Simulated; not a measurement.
Spin states of ScH, started linear. Each multiplicity (1, 3, 5) was relaxed separately, from its own r2SCANh/def2-TZVP geometry; that of the singlet:

```xyz
2

Sc    -0.0328    -0.0079    -0.8969
H      0.0328     0.0079     0.8969
```

Charge 0. Energies are electronic, without zero-point terms. Only these multiplicities were tried. The multiplicity alone is fixed; the spatial state is the one that the search reached.

Which multiplicity is lowest with frozen-core CCSD(T)/def2-TZVP (restricted for the singlet, unrestricted otherwise), and by how much?

Singlet < triplet < quintet. The singlet lies lowest; the triplet follows 9.6 kcal/mol above it.

```
state    ΔE (kcal/mol)  <S²> of the reference  point group                                          bonding                                           Hessian
-------  -------------  ---------------------  -----------  -----------------------------------------------  ------------------------------------------------
singlet            0.0                   0.00          C∞v                                       same bonds                                           minimum
triplet            9.6                   2.00          C∞v                                       same bonds                                           minimum
quintet           90.0                   6.00          C∞v  separated Sc + H (closest contact Sc···H 6.1 Å)  no bound minimum reached, the pieces drift apart
```

- singlet: Bond lengths (Å): Sc1–H2 1.769.
- triplet: Bond lengths (Å): Sc1–H2 1.876.
- quintet: Shortest distance (Å): Sc1···H2 6.05.

Frozen core orbitals: 5, fewer than the noble-gas cores hold.
singlet: The log notes that the restricted HF determinant, a minimum among restricted ones, is lowered by spin polarisation, as is common in HF with low-lying triplets, stretched bonds or diradicals.
quintet: Which piece holds the spin is not read from the run.
quintet: Distances between the pieces and their soft modes are only loosely converged.
